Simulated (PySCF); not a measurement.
Computed Raman spectrum (relative Raman activity) of a molecule C3H6N2Si. Geometry optimised at ωB97X-D3(BJ)/def2-SVP. One conformer was computed; it need not be the lowest. Computed with ωB97X-D3(BJ)/def2-SVP in PySCF. Frequencies are harmonic and unscaled.

Lines under 2 % of the strongest are left out, and lines within 2 cm⁻¹ are merged.

```json
[
 {"ν (cm⁻¹)": "368", "relative intensity": "2.9"},
 {"ν (cm⁻¹)": "390", "relative intensity": "2.7"},
 {"ν (cm⁻¹)": "699", "relative intensity": "5.4"},
 {"ν (cm⁻¹)": "717", "relative intensity": "5.1"},
 {"ν (cm⁻¹)": "780", "relative intensity": "2.0"},
 {"ν (cm⁻¹)": "960", "relative intensity": "16"},
 {"ν (cm⁻¹)": "963", "relative intensity": "14"},
 {"ν (cm⁻¹)": "968", "relative intensity": "11"},
 {"ν (cm⁻¹)": "1089", "relative intensity": "2.8"},
 {"ν (cm⁻¹)": "1413", "relative intensity": "6.6"},
 {"ν (cm⁻¹)": "1428", "relative intensity": "5.5"},
 {"ν (cm⁻¹)": "1826", "relative intensity": "14"},
 {"ν (cm⁻¹)": "2225", "relative intensity": "64"},
 {"ν (cm⁻¹)": "2282", "relative intensity": "84"},
 {"ν (cm⁻¹)": "2286", "relative intensity": "100"},
 {"ν (cm⁻¹)": "2439", "relative intensity": "43"},
 {"ν (cm⁻¹)": "3015", "relative intensity": "36"},
 {"ν (cm⁻¹)": "3090", "relative intensity": "72"},
 {"ν (cm⁻¹)": "3172", "relative intensity": "32"}
]
```

### Question
Identify the compound among the candidates.
A) N#CC/C=N/[SiH3]
B) C/C(C#N)=N\[SiH3]
C) N[Si@H]1C=CN=C1
D) N#C/C=N\C[SiH3]

### Answer
A, N#CC/C=N/[SiH3]
